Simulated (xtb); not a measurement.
C8H12Sn (SMILES C=[CH][Sn]([CH]=C)([CH]=C)[CH]=C), singlet, geometry from GFN2-xTB (such geometries of metal compounds can be far from the true shape); GFN2-xTB (xtb 6.7.1).

This input is right and runs as meant.

The xtb input:
```
$ xtb mol.xyz --gfn 2 --chrg 0 --uhf 0 --json

# file mol.xyz
21

C     -2.34956217     1.98384491    -0.10175669
C     -1.31431038     1.62809920     0.63354554
Sn     0.11122402     0.07558467     0.09454479
C     -0.30611682    -1.70543337     1.27356854
C     -1.40849447    -1.90148357     1.97024161
C     -0.05378305    -0.38416470    -2.02350741
C     -0.48326960    -1.52892442    -2.51764415
C      2.12594803     0.77630803     0.52546259
C      3.14597075     0.69349121    -0.30643983
H     -2.56400531     1.52412988    -1.05263064
H     -3.03546011     2.75783006     0.21275599
H     -1.14440948     2.12330475     1.58003164
H      0.45915531    -2.46966498     1.26446482
H     -2.19855318    -1.16972481     2.01274545
H     -1.57413943    -2.80792449     2.53531719
H      0.23777051     0.40764976    -2.70055144
H     -0.78748174    -2.34847672    -1.88748130
H     -0.55216069    -1.70204623    -3.58252119
H      2.27726639     1.21717371     1.50148224
H      4.12960787     1.05481756    -0.04166517
H      3.05291553     0.26327375    -1.29000798
```

It converges to -25.11404 Eh.

Edit:
```diff
-$ xtb mol.xyz --gfn 2 --chrg 0 --uhf 0 --json
+$ xtb mol.xyz --gfn 2 --chrg 0 --uhf 1 --json
```

Task: Predict the outcome of the edited job.

Result: --uhf was given the multiplicity, not the number of unpaired electrons. The program accepts it and gives the same energy as the correct input, -25.11404 Eh, so here the slip does no harm.

Edit:
```diff
 21
-
```

Task: What happens when this is run?

Result: The XYZ file lacks its comment line. The program stops before any SCF cycle: `-1- Error: Atom number missmatch in xyz file`.

Edit:
```diff
-C     -2.34956217     1.98384491    -0.10175669
-C     -1.31431038     1.62809920     0.63354554
-Sn     0.11122402     0.07558467     0.09454479
-C     -0.30611682    -1.70543337     1.27356854
-C     -1.40849447    -1.90148357     1.97024161
-C     -0.05378305    -0.38416470    -2.02350741
-C     -0.48326960    -1.52892442    -2.51764415
-C      2.12594803     0.77630803     0.52546259
-C      3.14597075     0.69349121    -0.30643983
-H     -2.56400531     1.52412988    -1.05263064
-H     -3.03546011     2.75783006     0.21275599
-H     -1.14440948     2.12330475     1.58003164
-H      0.45915531    -2.46966498     1.26446482
-H     -2.19855318    -1.16972481     2.01274545
-H     -1.57413943    -2.80792449     2.53531719
-H      0.23777051     0.40764976    -2.70055144
-H     -0.78748174    -2.34847672    -1.88748130
-H     -0.55216069    -1.70204623    -3.58252119
-H      2.27726639     1.21717371     1.50148224
-H      4.12960787     1.05481756    -0.04166517
-H      3.05291553     0.26327375    -1.29000798
+C    -4.44002901    3.74892355   -0.19229228
+C    -2.48368666    3.07666159    1.19722756
+Sn    0.21018294    0.14283433    0.17866376
+C    -0.57847695   -3.22280199    2.40669574
+C    -2.66166880   -3.59328318    3.72321704
+C    -0.10163523   -0.72596607   -3.82387482
+C    -0.91324719   -2.88924842   -4.75765792
+C     4.01745953    1.46700957    0.99298038
+C     5.94502311    1.31050846   -0.57908735
+H    -4.84526782    2.88018805   -1.98918362
+H    -5.73618827    5.21154351    0.40205055
+H    -2.16262049    4.01246446    2.98582707
+H     0.86767778   -4.66699043    2.38949220
+H    -4.15466338   -2.21045953    3.80353766
+H    -2.97469240   -5.30620826    4.79105513
+H     0.44932114    0.77034640   -5.10330261
+H    -1.48812482   -4.43797781   -3.56682272
+H    -1.04343248   -3.21640123   -6.76998388
+H     4.30340979    2.30012496    2.83739021
+H     7.80382788    1.99331630   -0.07873576
+H     5.76917423    0.49751528   -2.43776178
```

Task: What happens when this is run?

Result: Coordinates in bohr were typed where the program reads ångström. The run doesn't converge: `-1- scf: Self consistent charge iterator did not converge`.

Edit:
```diff
-$ xtb mol.xyz --gfn 2 --chrg 0 --uhf 0 --json
+$ xtb mol.xyz --gfn 2 --chrg 0 --uhf 0 --alpb eter --json
```

Task: What happens when this is run?

Result: The solvent name is misspelt. The program stops before any SCF cycle: `-1- solv_model_loadInternalParam: solvent: 'eter' is not parametrized`.

Edit:
```diff
 # file mol.xyz
-21
+22
+C    -0.30611682   -1.70543337    1.27356854
```

Task: What happens when this is run?

Result: The line of atom 4 was pasted twice. The program stops before any SCF cycle: `-1- Found *very* short distance of  0.000E+00 for C4-C5`.
